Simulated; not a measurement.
Results of a calculation; reference values are marked as such.
All-electron atom: Lr+ in [Rn] 5f14 7s2. Level of theory: scalar-relativistic Kohn-Sham, r2SCAN, spin-unpolarised, spherical densities, finite nucleus; meta-GGA in the generalised Kohn-Sham scheme; Fermi nuclear charge, rms radius 5.95 fm (estimated from 0.836 A^(1/3) + 0.57 fm) (a radial shooting solver on a logarithmic mesh with Libxc functionals).

Unscreened Slater integrals over Kohn-Sham orbitals (hartree).

integral,value
"F0(7s,7s)",0.28096
"F0(7s,5f)",0.35714
"G3(7s,5f)",0.016984
"F0(7s,6p)",0.34382
"G1(7s,6p)",0.036471
"F0(7s,6s)",0.35229
"G0(7s,6s)",0.013054
"F0(5f,5f)",0.92568
"F2(5f,5f)",0.45792
"F4(5f,5f)",0.29926
"F6(5f,5f)",0.21996
"F0(5f,6p)",0.69345
"F2(5f,6p)",0.29127
"G2(5f,6p)",0.17642
"G4(5f,6p)",0.13167
"F0(5f,6s)",0.82080
"G3(5f,6s)",0.24204
"F0(6p,6p)",0.60108
"F2(6p,6p)",0.32762
"F0(6p,6s)",0.66459
"G1(6p,6s)",0.39924
"F0(6s,6s)",0.76420

Run time: the run behind this took 0.17 s of wall time on one thread (processor not recorded).
